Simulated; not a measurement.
Cost and result up the ladder for BC5 (6 atoms). Total charge 0; doublet. Geometry: PBE-D4/def2-SVP.

Cartesian coordinates in Å:
```
B -1.8885 -0.1561 1.5848
C 1.4090 0.1654 -0.2155
C -1.1149 -0.1977 -1.1478
C -1.1951 -0.1378 0.2305
C 0.1024 -0.0074 -0.4038
C 2.6870 0.3336 -0.0482
```

The program on 4 threads of Intel Xeon Platinum 8488C on a shared host. Times are rough, and most runs start from the orbitals of an earlier one. No level here is sound enough to serve as a yardstick. Binding counts from free atoms at the same level (B doublet, C triplet; other spins of the atoms weren't run), without zero-point energy or a counterpoise term.

Correlated methods freeze 6 core orbitals. In CCSD on the charge 0 doublet the largest single amplitude is 0.25, so its Hartree–Fock determinant may place the open shell otherwise than the density functionals do. Another isomer (doublet) lies 2.64 eV lower at PBE0-D4/def2-TZVP; other spin states weren't run for this one.

Run but left out: LC-ωPBE/def2-TZVP (⟨S²⟩ 1.15, where a pure state has 0.75).

Correlated methods converge slowly with the basis.

| level | functions | wall time | binding energy per atom (eV) | remarks |
| --- | --- | --- | --- | --- |
| LDA (SPW92)/def2-TZVP | 186 | 0.9 s | 5.88 | – |
| PBE-D4/def2-TZVP (with forces) | 186 | 3.3 s | 5.25 | – |
| PBE0-D4/def2-TZVP | 186 | 6.5 s | 4.96 | spin-contaminated (⟨S²⟩ 0.93) |
| r2SCAN-D4/def2-TZVP | 186 | 7 s | 4.93 | spin-contaminated (⟨S²⟩ 1.04) |
| CCSD(T)/def2-TZVPP | 186 | 5.3 min | 4.55 | large T1 (0.078), spin-contaminated (⟨S²⟩ 1.34) |
